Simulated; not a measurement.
Values are calculated unless marked as measured or tabulated.
These are the eigenvalues of the occupied orbitals of an atom or ion with whole-number occupations (eV). Level of theory: Dirac Kohn-Sham, PBE, spin-unpolarised, spherical densities, point nucleus (a radial shooting solver on a logarithmic mesh with Libxc functionals).

1s1/2: -170333.5
2s1/2: -33987.23
2p1/2: -32885.58
2p3/2: -24465.52
3s1/2: -9101.462
3p1/2: -8610.795
3p3/2: -6595.164
3d3/2: -5886.349
3d5/2: -5524.228
4s1/2: -2645.993
4p1/2: -2417.659
4p3/2: -1853.759
4d3/2: -1514.030
4d5/2: -1419.104
4f5/2: -972.2525
4f7/2: -944.8644
5s1/2: -772.9996
5p1/2: -675.3379
5p3/2: -518.9029
5d3/2: -380.4487
5d5/2: -357.4991
6s1/2: -248.3252
6p1/2: -213.6628
5f5/2: -196.1248
5f7/2: -191.4941
6p3/2: -178.1110

Which element is it, and in what charge state? The configuration may be excited. Open shells, if any, are shared by 2j + 1.

Answer. Z = 107, bohrium, charge +10: Bh10+ in [Rn] 5f11. The list shows which subshells hold electrons but not how many an open one holds; the 1s level, -6259.6 hartree, gives Z - s = 111.9 by -(Z - s)^2/2, which with screening and relativity narrows Z to a few neighbours, and the depths of the outer levels then fix element, charge and occupations together.

Time and hardware: the run behind this took 0.24 s on one thread (processor not recorded).
